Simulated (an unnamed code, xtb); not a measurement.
One start relaxed at several levels (xtb for GFN2-xTB, else the unnamed code in def2-TZVP; the unnamed code runs restricted): B(Me)3 (intended: SMILES CB(C)C), torsions set: C2-B1-C6-H7 = 90 deg, C2-B1-C10-H11 = 60 deg.

```xyz
13

B      0.0058    -0.0130    -0.0053
C     -0.0532     0.8134    -1.3480
H      0.9373     1.0497    -1.7332
H     -0.5326     1.7733    -1.1506
H     -0.6201     0.3338    -2.1426
C      1.0718     0.3503     1.1004
H      0.6406     1.0858     1.7807
H      1.9580     0.8213     0.6791
H      1.3927    -0.4944     1.7051
C     -0.9951    -1.2116     0.2224
H     -0.9167    -2.0080    -0.5141
H     -2.0217    -0.8451     0.1973
H     -0.8665    -1.6551     1.2089
```
Charge 0, spin multiplicity 1.

Bonds are judged by distance (1.2 times the sum of covalent radii, 1.32 for bridging hydrogen, 1.5 where pieces are held stiffly; atoms across a flat four-ring of two O, N, S or halogen bridges, and doubly bridged s-block atoms, are not joined).

| level | first stationary point | lowering from it (kcal/mol) | final structure | point group | B–C bonds (Å) | C–H bonds (Å) | lowest mode (cm⁻¹) | rough cost (core-s, shared machine) |
|---|---|---|---|---|---|---|---|---|
| GFN2-xTB | minimum | 0.0 | same bonds | C3h | 1.578 | 1.087 to 1.090 | 30 | - |
| PBE | minimum | 0.0 | same bonds | C1 | 1.574 to 1.575 | 1.099 to 1.108 | 30 | 200 |
| PBE0 | minimum | 0.0 | same bonds | C1 | ___ | ___ | 36 | 300 |

Estimate the withheld PBE0 entries.


- PBE0, B–C bonds (Å): 1.569 to 1.570
- PBE0, C–H bonds (Å): 1.092 to 1.101
